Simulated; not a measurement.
## Nudged elastic band run: CH₇AlBGeN

The input (input.yaml):

```yaml
crystal:
  periodic: [false, false, false]
  atoms:
    - { symbol: C, position_ang: [-2.08843, 0.026224, -0.859035] }
    - { symbol: Ge, position_ang: [-0.52797, -1.05605, -0.313385] }
    - { symbol: B, position_ang: [1.029135, 0.135991, 0.312578] }
    - { symbol: "N", position_ang: [1.942329, 0.195935, 1.375728] }
    - { symbol: Al, position_ang: [2.374384, 1.665287, 0.322408] }
    - { symbol: H, position_ang: [-2.477512, 0.602326, 0.003139] }
    - { symbol: H, position_ang: [-1.790694, 0.739048, -1.652476] }
    - { symbol: H, position_ang: [-2.896926, -0.623933, -1.245361] }
    - { symbol: H, position_ang: [-0.072453, -1.906091, -1.538567] }
    - { symbol: H, position_ang: [-0.981171, -2.069559, 0.7881] }
    - { symbol: H, position_ang: [2.015984, -0.45528, 2.169541] }
    - { symbol: H, position_ang: [3.550323, 2.690803, 0.67133] }
basis:
  gaussian: { orbitals: def2-SVP }
hamiltonian:
  xc: pbe
  dispersion: d4
neb:
  order_check: false
  images: 9
  f_tol: 0.05
  max_iterations: 42
  initial_path: idpp
  final_atoms:
    - { symbol: C, position_ang: [-2.08768676, 0.02609154, -0.86296835] }
    - { symbol: Ge, position_ang: [-0.48757809, -1.04114528, -0.40998946] }
    - { symbol: B, position_ang: [1.02340772, 0.14672463, 0.3272544] }
    - { symbol: "N", position_ang: [1.92572206, 0.14625097, 1.40148181] }
    - { symbol: Al, position_ang: [2.31859628, 1.71118077, 0.47896677] }
    - { symbol: H, position_ang: [-1.81711765, 0.81659663, -1.58968063] }
    - { symbol: H, position_ang: [-2.87119095, -0.6174631, -1.30761825] }
    - { symbol: H, position_ang: [-2.49774479, 0.50886482, 0.04538429] }
    - { symbol: H, position_ang: [0.00112477, -1.75988906, -1.70437924] }
    - { symbol: H, position_ang: [-0.90316515, -2.1652433, 0.59478946] }
    - { symbol: H, position_ang: [2.01348028, -0.5672765, 2.13811263] }
    - { symbol: H, position_ang: [3.45915129, 2.74000889, 0.92264657] }
```

Run as:

```bash
$ dft run input.yaml --threads 2 --pin off --max-ram 3072MiB --backend cpu --events-out ev --progress --plain --runs-dir out
```

Output, in part (warnings, iteration lines, the closing report on the highest movable image, with atoms numbered from 0):

```
NEB end point (image 0): max|allowed force component| = 4.573e-3 eV/Å (the criterion of neb.relax_end_points is 1.000e-2)
NEB end point (image 10): max|allowed force component| = 3.189e-3 eV/Å (the criterion of neb.relax_end_points is 1.000e-2)
NEB iter   1: max|band force component| = 3.558e-1 eV/Å  barrier→ = 0.0551 eV  barrier← = 0.0551 eV  CI = image 5  Δτ_max = 0.0524 Å  (323 SCF iters)
NEB iter   2: max|band force component| = 1.190e-1 eV/Å  barrier→ = 0.0456 eV  barrier← = 0.0456 eV  CI = image 5  Δτ_max = 0.0138 Å  (279 SCF iters)
NEB iter   3: max|band force component| = 2.965e-2 eV/Å  barrier→ = 0.0447 eV  barrier← = 0.0447 eV  CI = image 5  Δτ_max = 0.0000 Å  (556 SCF iters)
Total energy: -66404.16261821 eV, -2440.3079658614 hartree
Atom 0 at    -1.978527     0.068500    -1.100943 Å, force    -0.022820     0.008000    -0.010670 eV/Å
Atom 1 at    -0.384696    -0.994483    -0.591069 Å, force     0.029271    -0.009052     0.014176 eV/Å
Atom 2 at     0.972183     0.136932     0.465281 Å, force     0.003651    -0.002862     0.000059 eV/Å
Atom 3 at     1.749220     0.028606     1.627970 Å, force     0.000346    -0.002293    -0.007467 eV/Å
Atom 4 at     2.153600     1.718386     0.966376 Å, force    -0.002084     0.002934     0.007561 eV/Å
Atom 5 at    -1.905224     1.092385    -0.685218 Å, force    -0.003285    -0.014947    -0.006669 eV/Å
Atom 6 at    -2.054561     0.142284    -2.202693 Å, force    -0.005930     0.005104     0.008624 eV/Å
Atom 7 at    -2.899781    -0.408572    -0.714815 Å, force     0.003344     0.012046    -0.005637 eV/Å
Atom 8 at     0.296319    -1.534689    -1.884538 Å, force    -0.000069    -0.000294    -0.006539 eV/Å
Atom 9 at    -0.844170    -2.253882     0.213278 Å, force    -0.006579    -0.001232     0.004048 eV/Å
Atom 10 at     1.794195    -0.774532     2.270216 Å, force     0.003613     0.003884     0.002943 eV/Å
Atom 11 at     3.178442     2.723766     1.670153 Å, force     0.000543    -0.001286    -0.000430 eV/Å
Dipole moment:     0.092266     0.097818     0.225920 e Å
```

The run converged. A vibrational analysis at the climbing image gives one clearly imaginary mode, 123i cm⁻¹: a first-order saddle point.

Final band (atoms are numbered from 1 in the order of the input):

```csv
image,path coordinate (Å),energy (eV),dihedral H8–C1–Ge2–B3 (°)
0,0.00,0.000,177
1,0.36,0.004,-171
2,0.72,0.015,-160
3,1.08,0.029,-148
4,1.44,0.040,-135
5,1.80,0.045,-123
6,2.16,0.040,-111
7,2.53,0.029,-99
8,2.89,0.015,-87
9,3.25,0.004,-75
10,3.61,0.000,-63
```

The run took 100 s on 2 threads of Intel(R) Xeon(R) Platinum 8488C (Sapphire Rapids) (shared host), peak memory 0.2 GiB.
